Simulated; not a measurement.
A nudged elastic band was laid between two geometries of CH6Ge (8 atoms, charge 0, multiplicity 1).

These are results of an electronic-structure code, RKS BHLYP-D4/def2-SVP, not measurements.

| Item | Value |
| --- | --- |
| movable images | 9 |
| climbing image | yes |
| spring | 5.0 eV/Å² |
| optimiser | quadratic models (default) |
| start path | through a guess of the saddle point |
| force threshold | 0.03 eV/Å |
| iteration limit | 60 |
| end points | relaxed |

Initial state:

```xyz
8
Properties=species:S:1:pos:R:3
Ge 0.182 -0.027 0.360
H -0.256 -0.295 1.805
C 2.130 0.030 0.239
H 2.560 -0.922 0.558
H 2.443 0.224 -0.789
H 2.528 0.822 0.878
H -0.421 1.309 -0.094
H -0.376 -1.142 -0.534
```

Final state:

```xyz
8
Properties=species:S:1:pos:R:3
Ge -0.933 0.083 0.313
H 1.331 -0.230 1.398
C 2.162 -0.049 0.705
H 2.701 -0.986 0.560
H 1.810 0.316 -0.262
H 2.816 0.700 1.154
H -0.537 1.220 -0.718
H -0.561 -1.053 -0.727
```

Q: What changes between the two ends?

A: Bonds broken: Ge1–H2, Ge1–C3. Bonds formed: H2–C3. CH6Ge becomes CH4 + GeH2.

Q: Give the energies along the band, and the barrier.

A: It converged. The highest image is number 5 of 0 to 10, 2.98 eV above the first end and 1.60 eV above the last; the last end lies 1.38 eV above the first. A vibrational analysis at the climbing image gives one clearly imaginary mode, 1331i cm⁻¹: a first-order saddle point. The orbitals stay closed-shell, which can raise the energy where a bond breaks towards radicals; this wasn't checked here.

| image | path coordinate (Å) | energy (eV) | Ge1–H2 (Å) | Ge1–C3 (Å) | H2–C3 (Å) |
| --- | --- | --- | --- | --- | --- |
| 0 | 0.00 | 0.00 | 1.53 | 1.95 | 2.87 |
| 1 | 0.30 | 0.08 | 1.53 | 1.93 | 2.66 |
| 2 | 0.60 | 0.45 | 1.52 | 1.93 | 2.40 |
| 3 | 0.90 | 1.26 | 1.49 | 1.98 | 2.12 |
| 4 | 1.20 | 2.42 | 1.49 | 2.14 | 1.86 |
| 5 | 1.50 | 2.98 | 1.54 | 2.32 | 1.63 |
| 6 | 1.84 | 2.28 | 1.70 | 2.46 | 1.29 |
| 7 | 2.19 | 1.55 | 1.93 | 2.72 | 1.12 |
| 8 | 2.54 | 1.40 | 2.19 | 2.96 | 1.10 |
| 9 | 2.89 | 1.38 | 2.46 | 3.12 | 1.10 |
| 10 | 3.24 | 1.38 | 2.53 | 3.12 | 1.10 |

Q: What is the geometry of the highest image?

A: 
```xyz
8
Properties=species:S:1:pos:R:3:forces:R:3
Ge -0.331 -0.052 0.399 0.00 0.00 0.00
H 0.768 -0.205 1.469 0.00 0.00 0.00
C 1.992 0.001 0.419 0.00 0.00 0.00
H 2.419 -0.969 0.667 0.00 0.00 0.00
H 2.143 0.234 -0.632 0.00 0.00 0.00
H 2.400 0.790 1.049 0.00 0.00 0.00
H -0.337 1.333 -0.260 0.00 0.00 0.00
H -0.265 -1.132 -0.688 0.00 0.00 0.00
```

Q: What are the harmonic wavenumbers there?

A: 1331i, 94, 377, 516, 605, 761, 799, 928, 976, 1203, 1480, 1494, 2170, 2189, 2220, 3154, 3285, 3294 cm⁻¹.

Run time: 7.8 min on 1 thread of Arm Neoverse V1, on a shared host, peak memory 0.15 GiB.
